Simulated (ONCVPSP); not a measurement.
# Am (Z = 95): one change to an ONCV potential, before and after

Am, optimised norm-conserving Vanderbilt (ONCV), made with ONCVPSP 4.0.1 (LDA (Perdew-Zunger), scalar-relativistic). Core [Xe] 4f14 5d10 5f6, reference 6s2 6p6 6d1 7s2. Waves: 6s+7s: rc 2.10 bohr, ncon 4, nbas 7, qcut 5.1 1/bohr, 2 projectors; 6p: rc 1.85 bohr, ncon 3, nbas 7, qcut 4.8 1/bohr, 2 projectors, debl 1.1 Ha; 6d: rc 3.60 bohr, ncon 4, nbas 7, qcut 5.1 1/bohr, 2 projectors, debl 2.2 Ha. Local part: polynomial inside 1.50 bohr (lpopt 5, dvloc0 0 Ha). Core correction: Teter function, fcfact 4.75, rcfact 1.5.

Change: s: qcut 5.4.

Cutoffs: the cutoffs (Ha) at which the residual kinetic energy of the hardest occupied pseudo-wave falls to 1 and 0.1 mHa per electron; they do not see the model core or the augmentation charge, which bear on the density cutoff. Errors are all-electron minus pseudo energies relative to the spin-unpolarised reference configuration.

Problem. What does the change do?

Solution. The potential gets neither clearly harder nor softer (12 Ha and 47 Ha → 12 Ha and 47 Ha); the errors of the 3 common tests hardly move; neither file shows a bound ghost.

```csv
quantity,base,changed
"cutoff, loose",12 Ha,12 Ha
"cutoff, tight",47 Ha,47 Ha
loose cutoff by channel,"s 11 Ha, p 12 Ha, d 5.7 Ha","s 12 Ha, p 12 Ha, d 5.7 Ha"
bound ghosts,none,none
GHOST(+) flags under 300 eV,"s at 11.7 eV, p at 107.5 eV","s at 10.4 eV, p at 107.5 eV"
tests with a reliable result,3 of 4,3 of 4
"error for 6s2 6p6 6d1 7s1, meV [ΔE 7.27 eV]",-4.7,-4.6
"error for 6s2 6p6 6d1 7s0, meV [ΔE 20.23 eV]",-11,-11
"error for 6s2 6p6 6d1 7s0 7p2, meV [ΔE 7.41 eV]",-7.2,-6.7
s: phases at 2.13 bohr within 0.05 rad from the reference energy up to (Ha; the scan ends near 5),0.4,0.4
p: phases at 1.88 bohr within 0.05 rad from the reference energy up to (Ha; the scan ends near 5),3.0,3.0
d: phases at 3.64 bohr within 0.05 rad from the reference energy up to (Ha; the scan ends near 5),3.0,3.0
"rms error of d²Exc/dni dnj with the model core, mHa",0.62,0.65
```

The phases are scanned on a grid, which can step over a narrow ghost, so a range of agreement may be shorter than given.

Run times: two timed runs behind this needed 6.2 s of wall time each, on one thread (processor not recorded).
